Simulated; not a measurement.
Results of a calculation; reference values are marked as such.
The fluorine ion F4+, configuration [He] 2s2 2p1. Code: a radial shooting solver on a logarithmic mesh with Libxc functionals. Model: scalar-relativistic Kohn-Sham, r2SCAN, spin-unpolarised, spherical densities, finite nucleus; meta-GGA in the generalised Kohn-Sham scheme; Fermi nuclear charge, rms radius 2.8976 fm.

Unscreened Slater integrals over Kohn-Sham orbitals (eV).

| integral | value |
|---|---|
| F0(2p,2p) | 31.920 |
| F2(2p,2p) | 15.047 |
| F0(2p,2s) | 30.360 |
| G1(2p,2s) | 18.235 |
| F0(2p,1s) | 44.066 |
| G1(2p,1s) | 6.1850 |
| F0(2s,2s) | 29.322 |
| F0(2s,1s) | 41.086 |
| G0(2s,1s) | 3.5086 |
| F0(1s,1s) | 146.11 |

Derived for the open shells (J is the average intra-shell exchange parameter used in DFT+U). 2p: J = F2/5 = 3.009 eV.

Run time: the calculation behind this took 0.04 s of wall time on one thread (processor not recorded).
